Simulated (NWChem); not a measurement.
|  | SMILES | formula | geometry optimised at |
|---|---|---|---|
| A | BBr | BH2Br | PBE0/def2-SVP |
| B | [SiH3][Se]I | SiH3SeI | PBE0/def2-SVP |
| C | F[Se][SiH3] | SiH3SeF | PBE0/def2-SVP |
| D | [SiH3][Se]Br | SiH3SeBr | PBE0/def2-SVP |

Q: Rank by lowest singlet excitation energy, lowest first, as NWChem gives it at PBE/def2-SVPD, TDA; def2 core potentials past Kr.

A: B (2.21 eV), D (2.48 eV), C (2.90 eV), A (4.04 eV)
